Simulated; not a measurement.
Harmonic frequencies (cm⁻¹) at PBE0-D4/def2-TZVP from the program: 54, 86, 141, 228, 240, 258, 299, 340, 421, 424, 485, 623, 716, 752, 770, 826, 836, 844, 875, 912, 953, 976, 981, 996, 1000, 1194, 2210, 2223, 2244, 3623, 3811, 3910, 3927.

Each molecule was computed in one conformer, which needn't be the lowest.

(1) Which molecule is it?
A. `O[SiH2]N[SiH](O)O`
B. `O[SiH2]CC[SiH3]`
C. `O[SiH](O)O[SiH](F)F`
D. `F[SiH2]C[SiH2]Cl`

Results:

(1) A.

Wall-clock times of runs on species here: PBE0-D4/def2-TZVP vibrational analysis (4 runs), 1.7 to 2.2 min each. They ran on 2 to 4 threads of AMD EPYC 7R13 or Arm Neoverse V2 (where recorded), plus one NVIDIA H100 GPU for 3 of the runs. Some shared hosts and GPUs; development build.
